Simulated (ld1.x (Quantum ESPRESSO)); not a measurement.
## Building the RRKJ potential for Hg (BLYP, scalar-relativistic).

Input for ld1.x (Quantum ESPRESSO) 7.5:

```
&input
   title='Hg', zed=80., rel=1, dft='BLYP', iswitch=3,
   config='[Xe] 4f14 5d10 6s2 6p0',
   nld=3, rlderiv=2.15, eminld=-7.0, emaxld=5.0, deld=0.02
 /
 &inputp
   pseudotype=2, tm=.false., rho0=0.001, lloc=0,
   nlcc=.false.,
   file_pseudopw='Hg.UPF', file_wfcaegen='ae.wfc', file_wfcncgen='nc.wfc', file_beta='beta', file_chi='chi'
 /
3
5P  2  1   6.00   0.00  1.65  1.65  0.0
5D  3  2  10.00   0.00  1.95  1.95  0.0
6S  1  0   2.00   0.00  1.65  1.65  0.0
 &test
   configts(1)='5p6 5d10 6s2 6p0'
 /
```

Command:

```bash
ld1.x < Hg.in > Hg.out
```

The program printed (shortened: banner, matrices, multipoles, cross overlaps and the repeated all-electron block are left out):

```
Program LD1 v.7.5
     --------------------------- All-electron run ----------------------------

     Hg
     scalar relativistic calculation

     atomic number is 80.00
     dft =BLYP   lsd =0 sic =0 latt =0  beta=0.20 tr2=1.0E-14
     Exchange-correlation= BLYP
                           (   1   3   1   3   0   0   0)
     mesh =1279 r(mesh) =  98.78773 a.u. xmin = -7.00 dx = 0.01250
     1 Ry =  13.60569312 eV, c = 137.03599908

     n l     nl                  e(Ry)          e(Ha)          e(eV)
     1 0     1S 1( 2.00)     -6114.7975     -3057.3987    -83196.0580
     2 0     2S 1( 2.00)     -1083.7263      -541.8631    -14744.8472
     2 1     2P 1( 6.00)      -934.3775      -467.1887    -12712.8529
     3 0     3S 1( 2.00)      -257.1491      -128.5746     -3498.6922
     3 1     3P 1( 6.00)      -214.0129      -107.0064     -2911.7936
     4 0     4S 1( 2.00)       -56.5143       -28.2571      -768.9158
     4 1     4P 1( 6.00)       -42.3757       -21.1879      -576.5510
     3 2     3D 1(10.00)      -168.6730       -84.3365     -2294.9127
     5 0     5S 1( 2.00)        -8.6821        -4.3410      -118.1257
     5 1     5P 1( 6.00)        -4.8791        -2.4395       -66.3830
     4 2     4D 1(10.00)       -25.6167       -12.8083      -348.5328
     4 3     4F 1(14.00)        -7.0367        -3.5184       -95.7394
     5 2     5D 1(10.00)        -0.7132        -0.3566        -9.7035
     6 0     6S 1( 2.00)        -0.4991        -0.2495        -6.7903
     6 1     6P 1( 0.00)        -0.0796        -0.0398        -1.0834

     final scf error:  9.6E-15 reached in  30 iterations

     Etot =  -39247.495128 Ry,  -19623.747564 Ha, -533989.374554 eV

     Ekin =   44073.359137 Ry,   22036.679568 Ha,  599648.599311 eV
     Encl =  -97787.674317 Ry,  -48893.837158 Ha,-1330469.087963 eV
     Eh   =   15209.458917 Ry,    7604.729459 Ha,  206935.230598 eV
     Exc  =    -742.638865 Ry,    -371.319433 Ha,  -10104.116499 eV

     normalization and overlap integrals

     s(1S/1S) =  1.000000  <r> =   0.0166  <r2> =    0.0004  r(max) =   0.0102
     s(2S/2S) =  1.000000  <r> =   0.0699  <r2> =    0.0058  r(max) =   0.0589
     s(2P/2P) =  1.000000  <r> =   0.0633  <r2> =    0.0049  r(max) =   0.0488
     s(3S/3S) =  1.000000  <r> =   0.1806  <r2> =    0.0373  r(max) =   0.1662
     s(3P/3P) =  1.000000  <r> =   0.1821  <r2> =    0.0385  r(max) =   0.1662
     s(4S/4S) =  1.000000  <r> =   0.3992  <r2> =    0.1798  r(max) =   0.3746
     s(4P/4P) =  1.000000  <r> =   0.4255  <r2> =    0.2057  r(max) =   0.3938
     s(3D/3D) =  1.000000  <r> =   0.1650  <r2> =    0.0319  r(max) =   0.1361
     s(5S/5S) =  1.000000  <r> =   0.9009  <r2> =    0.9104  r(max) =   0.8232
     s(5P/5P) =  1.000000  <r> =   1.0391  <r2> =    1.2214  r(max) =   0.9328
     s(4D/4D) =  1.000000  <r> =   0.4490  <r2> =    0.2328  r(max) =   0.4037
     s(4F/4F) =  1.000000  <r> =   0.4826  <r2> =    0.2811  r(max) =   0.3653
     s(5D/5D) =  1.000000  <r> =   1.5027  <r2> =    2.7037  r(max) =   1.1682
     s(6S/6S) =  1.000000  <r> =   2.7087  <r2> =    8.4590  r(max) =   2.2100
     s(6P/6P) =  1.000000  <r> =   4.6408  <r2> =   26.1572  r(max) =   3.3803

     ------------------------ End of All-electron run ------------------------

     --------------------- Generating NC pseudopotential ---------------------

      Generating local pot.: lloc=0, matching radius rcloc =   1.6500

      Wfc   5P  rcut= 1.637  Estimated cut-off energy=       69.06 Ry
      This function has    0 nodes for 0 < r <    1.637

      Wfc   5D  rcut= 1.950  Estimated cut-off energy=       62.05 Ry
      This function has    0 nodes for 0 < r <    1.950

     ------------------- End of pseudopotential generation -------------------

     Computing logarithmic derivative in   2.14201
     Message from routine run_pseudo:
     Warning: convergence not achieved
     Computing logarithmic derivative in   2.14201
     Computing the partial wave expansion
       no projector for channel:   0
     R is outside the sphere for l=    1 j= 0.00
     R is outside the sphere for l=    2 j= 0.00

     ---------------------- Testing the pseudopotential ----------------------

     Hg
     scalar relativistic calculation

     atomic number is 80.00   valence charge is 18.00
     dft =BLYP   lsd =0 sic =0 latt =0  beta=0.20 tr2=1.0E-14
     mesh =1279 r(mesh) =  98.78773 xmin = -7.00 dx = 0.01250

     n l     nl             e AE (Ry)        e PS (Ry)    De AE-PS (Ry)
     2 1     5P   1( 6.00)       -4.87906       -4.87906       -0.00000
     3 2     5D   1(10.00)       -0.71319       -0.71320        0.00000
     1 0     6S   1( 2.00)       -0.49908       -0.49907       -0.00001
     3 1     6P   1( 0.00)       -0.07963       -0.05645       -0.02318  !

     eps = 9.8E-10  iter =201

     Etot =  -39247.495128 Ry,  -19623.747564 Ha, -533989.374554 eV
     Etotps =  -233.136542 Ry,    -116.568271 Ha,   -3171.984241 eV

     Ekin =      86.720362 Ry,      43.360181 Ha,    1179.890631 eV
     Encl =    -351.824163 Ry,    -175.912081 Ha,   -4786.811592 eV
     Ehrt =     202.532098 Ry,     101.266049 Ha,    2755.589575 eV
     Ecxc =     -22.735945 Ry,     -11.367973 Ha,    -309.338292 eV
     Epseu=    -147.828894 Ry,     -73.914447 Ha,   -2011.314563 eV

     ---------------------- End of pseudopotential test ----------------------
```

Generation and configuration tests took about 3.9 s on one core of a shared server CPU.

Transferability test of the new file with ld1.x, input:

```
&input
   title='Hg', zed=80., rel=1, dft='BLYP', iswitch=2,
   config='[Xe] 4f14 5d10 6s2 6p0'
 /
 &test
   file_pseudo='Hg.UPF', nconf=8,
   configts(1)='5p6 5d10 6s2 6p0',
   configts(2)='5p6 5d10 6s1 6p0',
   configts(3)='5p6 5d10 6s0 6p0',
   configts(4)='5p6 5d9 6s0 6p0',
   configts(5)='5p6 5d9 6s2 6p0',
   configts(6)='5p6 5d10 6s0 6p2',
   configts(7)='5p6 5d9 6s2 6p1',
   configts(8)='5p5 5d10 6s2 6p0'
 /
```

```bash
ld1.x < Hg.test.in > Hg.test.out
```

Pseudopotential blocks of its output, shortened (energy terms left out; the distinct warnings before each block abridged to one line each):

```
     Warning: convergence not achieved
     ---------------------- Testing the pseudopotential ----------------------

     n l     nl             e AE (Ry)        e PS (Ry)    De AE-PS (Ry)
     2 1     5P   1( 6.00)       -4.87906       -4.87906       -0.00000
     3 2     5D   1(10.00)       -0.71319       -0.71320        0.00000
     1 0     6S   1( 2.00)       -0.49908       -0.49907       -0.00001
     3 1     6P   1( 0.00)       -0.07963       -0.05645       -0.02318  !

     eps = 1.7E-09  iter =201

     Etot =  -39247.495126 Ry,  -19623.747563 Ha, -533989.374532 eV
     Etotps =  -233.136542 Ry,    -116.568271 Ha,   -3171.984241 eV

     ---------------------- End of pseudopotential test ----------------------

          Warning: convergence not achieved
     ---------------------- Testing the pseudopotential ----------------------

     n l     nl             e AE (Ry)        e PS (Ry)    De AE-PS (Ry)
     2 1     5P   1( 6.00)       -5.54945       -5.54676       -0.00269
     3 2     5D   1(10.00)       -1.37438       -1.37350       -0.00089
     1 0     6S   1( 1.00)       -1.08498       -1.08501        0.00003
     3 1     6P   1( 0.00)       -0.55584       -0.50379       -0.05205  !

     eps = 4.7E-10  iter =201

     Etot =  -39246.708940 Ry,  -19623.354470 Ha, -533978.677920 eV
     Etotps =  -232.350103 Ry,    -116.175052 Ha,   -3161.284203 eV
     dEtot_ae =       0.786186 Ry
     dEtot_ps =       0.786438 Ry,   Delta E=      -0.000252 Ry

     ---------------------- End of pseudopotential test ----------------------

          ---------------------- Testing the pseudopotential ----------------------

     n l     nl             e AE (Ry)        e PS (Ry)    De AE-PS (Ry)
     2 1     5P   1( 6.00)       -6.29760       -6.29587       -0.00173
     3 2     5D   1(10.00)       -2.10687       -2.10724        0.00037
     1 0     6S   1( 0.00)       -1.72816       -1.73148        0.00333
     3 1     6P   1( 0.00)       -1.10986       -1.03015       -0.07971  !

     eps = 8.0E-15  iter = 34

     Etot =  -39245.307022 Ry,  -19622.653511 Ha, -533959.603857 eV
     Etotps =  -230.946899 Ry,    -115.473449 Ha,   -3142.192629 eV
     dEtot_ae =       2.188104 Ry
     dEtot_ps =       2.189643 Ry,   Delta E=      -0.001539 Ry

     ---------------------- End of pseudopotential test ----------------------

          ---------------------- Testing the pseudopotential ----------------------

     n l     nl             e AE (Ry)        e PS (Ry)    De AE-PS (Ry)
     2 1     5P   1( 6.00)       -7.37977       -7.39131        0.01154  !
     3 2     5D   1( 9.00)       -3.11165       -3.11724        0.00559  !
     1 0     6S   1( 0.00)       -2.52411       -2.53773        0.01362  !
     3 1     6P   1( 0.00)       -1.79274       -1.67017       -0.12257  !

     eps = 8.0E-15  iter = 30

     Etot =  -39242.705422 Ry,  -19621.352711 Ha, -533924.207293 eV
     Etotps =  -228.341792 Ry,    -114.170896 Ha,   -3106.748347 eV
     dEtot_ae =       4.789704 Ry
     dEtot_ps =       4.794750 Ry,   Delta E=      -0.005046 Ry

     ---------------------- End of pseudopotential test ----------------------

          Warning: convergence not achieved
     ---------------------- Testing the pseudopotential ----------------------

     n l     nl             e AE (Ry)        e PS (Ry)    De AE-PS (Ry)
     2 1     5P   1( 6.00)       -5.79259       -5.78940       -0.00319
     3 2     5D   1( 9.00)       -1.56318       -1.55885       -0.00433
     1 0     6S   1( 2.00)       -1.16830       -1.16728       -0.00102
     3 1     6P   1( 0.00)       -0.60112       -0.53811       -0.06301  !

     eps = 2.8E-09  iter =201

     Etot =  -39246.367306 Ry,  -19623.183653 Ha, -533974.029762 eV
     Etotps =  -232.010056 Ry,    -116.005028 Ha,   -3156.657625 eV
     dEtot_ae =       1.127820 Ry
     dEtot_ps =       1.126486 Ry,   Delta E=       0.001334 Ry

     ---------------------- End of pseudopotential test ----------------------

          ---------------------- Testing the pseudopotential ----------------------

     n l     nl             e AE (Ry)        e PS (Ry)    De AE-PS (Ry)
     2 1     5P   1( 6.00)       -5.18065       -5.24986        0.06920  !
     3 2     5D   1(10.00)       -0.99957       -1.06603        0.06646  !
     1 0     6S   1( 0.00)       -0.70379       -0.75475        0.05097  !
     3 1     6P   1( 2.00)       -0.20582       -0.19403       -0.01179  !

     eps = 4.2E-15  iter = 32

     Etot =  -39246.573557 Ry,  -19623.286779 Ha, -533976.835951 eV
     Etotps =  -232.129383 Ry,    -116.064691 Ha,   -3158.281146 eV
     dEtot_ae =       0.921569 Ry
     dEtot_ps =       1.007159 Ry,   Delta E=      -0.085590 Ry

     ---------------------- End of pseudopotential test ----------------------

          Warning: convergence not achieved
     ---------------------- Testing the pseudopotential ----------------------

     n l     nl             e AE (Ry)        e PS (Ry)    De AE-PS (Ry)
     2 1     5P   1( 6.00)       -5.26397       -5.30466        0.04069  !
     3 2     5D   1( 9.00)       -1.03705       -1.07366        0.03661  !
     1 0     6S   1( 2.00)       -0.67600       -0.70561        0.02961  !
     3 1     6P   1( 1.00)       -0.17279       -0.15031       -0.02248  !

     eps = 6.7E-10  iter =201

     Etot =  -39246.745974 Ry,  -19623.372987 Ha, -533979.181797 eV
     Etotps =  -232.346749 Ry,    -116.173374 Ha,   -3161.238562 eV
     dEtot_ae =       0.749152 Ry
     dEtot_ps =       0.789793 Ry,   Delta E=      -0.040641 Ry

     ---------------------- End of pseudopotential test ----------------------

          Warning: convergence not achieved
     ---------------------- Testing the pseudopotential ----------------------

     n l     nl             e AE (Ry)        e PS (Ry)    De AE-PS (Ry)
     2 1     5P   1( 5.00)       -5.90753       -5.91810        0.01056  !
     3 2     5D   1(10.00)       -1.63098       -1.62466       -0.00632  !
     1 0     6S   1( 2.00)       -1.18129       -1.17998       -0.00131
     3 1     6P   1( 0.00)       -0.60537       -0.53776       -0.06761  !

     eps = 7.4E-09  iter =201

     Etot =  -39242.120241 Ry,  -19621.060121 Ha, -533916.245500 eV
     Etotps =  -227.747713 Ry,    -113.873857 Ha,   -3098.665496 eV
     dEtot_ae =       5.374885 Ry
     dEtot_ps =       5.388828 Ry,   Delta E=      -0.013944 Ry

     ---------------------- End of pseudopotential test ----------------------
```
